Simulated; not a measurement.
All-electron atom: the carbon ion C4+ in 1s1 2s1 (not the ground configuration).

Method: Dirac Kohn-Sham, LDA (Slater exchange, Perdew-Wang correlation), spin-unpolarised, spherical densities, finite nucleus; Fermi nuclear charge, rms radius 2.4702 fm; computed with a radial shooting solver on a logarithmic mesh with Libxc functionals.

Energy parts (hartree):
| part | energy |
|---|---|
| total | -20.83835 |
| kinetic | 20.77319 |
| electron-nucleus | -43.21565 |
| Hartree | 3.36183 |
| exchange-correlation | -1.75772 |

Orbitals (lengths in bohr, moments of r in powers of bohr; <r^-3> diverges for s and p1/2):
| orbital | occ. | eigenvalue (hartree) | <r^2> | <1/r> | <r^-3> | <r^4> |
|---|---|---|---|---|---|---|
| 1s1/2 | 1 | -15.00986 | 0.08840 | 5.884 | - | 0.01998 |
| 2s1/2 | 1 | -3.02412 | 1.461 | 1.319 | - | 3.550 |

The highest occupied level is 2s1/2 at -82.290 eV. The electron density at the nucleus is 73.8 e/bohr^3. Summed over all electrons, <r^2> = 1.550 bohr^2, which gives a Langevin (diamagnetic) susceptibility term of -1.23 x 10^-6 cm^3/mol. The density falls to 0.001 e/bohr^3 at r = 2.24 bohr.

Time and hardware: the run behind this took 0.04 s on one thread (processor not recorded).
